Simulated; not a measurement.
Species: Cf II. Configuration: [Rn] 5f10 7s1. Method: Dirac Kohn-Sham, LDA (Slater exchange, Perdew-Wang correlation), spin-unpolarised, spherical densities, finite nucleus; open shells fill j = l - 1/2 first; Fermi nuclear charge, rms radius 5.84 fm (estimated from 0.836 A^(1/3) + 0.57 fm); computed with a radial shooting solver on a logarithmic mesh with Libxc functionals. Some entries of the table are withheld. Estimate them.

orbital,occ.,eigenvalue (hartree),<r> (bohr),r(max) (bohr)
1s1/2,2,-4961.755,0.01241,0.007220
2s1/2,2,-949.8993,0.05120,0.04401
2p1/2,2,-919.5706,0.04102,0.03076
2p3/2,4,-726.2569,0.05209,0.04051
3s1/2,2,-244.6857,0.1337,0.1247
3p1/2,2,-230.4931,0.1250,0.1148
3p3/2,4,-185.2228,0.1448,0.1340
3d3/2,4,-162.6438,0.1244,0.1025
3d5/2,6,-153.8037,0.1301,0.1075
4s1/2,2,-64.68069,0.2889,0.2765
4p1/2,2,(1),0.2859,(2)
4p3/2,4,(3),0.3242,(4)
4d3/2,4,-35.42751,0.3184,0.2950
4d5/2,6,-33.23991,0.3295,0.3052
4f5/2,6,-19.41195,0.3132,0.2554
4f7/2,8,-18.81228,0.3185,0.2598
5s1/2,2,-14.90981,0.5898,0.5646
5p1/2,2,-12.21394,0.6084,0.5766
5p3/2,4,-9.09838,0.6897,0.6504
5d3/2,4,(5),0.7582,0.6915
5d5/2,6,(6),0.7864,0.7150
6s1/2,2,-2.30113,1.307,1.190
6p1/2,2,-1.50810,(7),1.291
6p3/2,4,-1.03143,(8),1.510
5f5/2,6,-0.42339,(9),0.8653
5f7/2,4,-0.36406,(10),0.8840
7s1/2,1,-0.35428,3.547,(11)

Answer. 
(1) 4p1/2 eigenvalue (hartree): -58.09638
(2) 4p1/2 r(max) (bohr): 0.2716
(3) 4p3/2 eigenvalue (hartree): -45.91224
(4) 4p3/2 r(max) (bohr): 0.3083
(5) 5d3/2 eigenvalue (hartree): -5.13683
(6) 5d5/2 eigenvalue (hartree): -4.67437
(7) 6p1/2 <r> (bohr): 1.460
(8) 6p3/2 <r> (bohr): 1.739
(9) 5f5/2 <r> (bohr): 1.178
(10) 5f7/2 <r> (bohr): 1.228
(11) 7s1/2 r(max) (bohr): 3.096

Timing: the calculation behind this took 0.22 s (wall time) on one thread (processor not recorded).
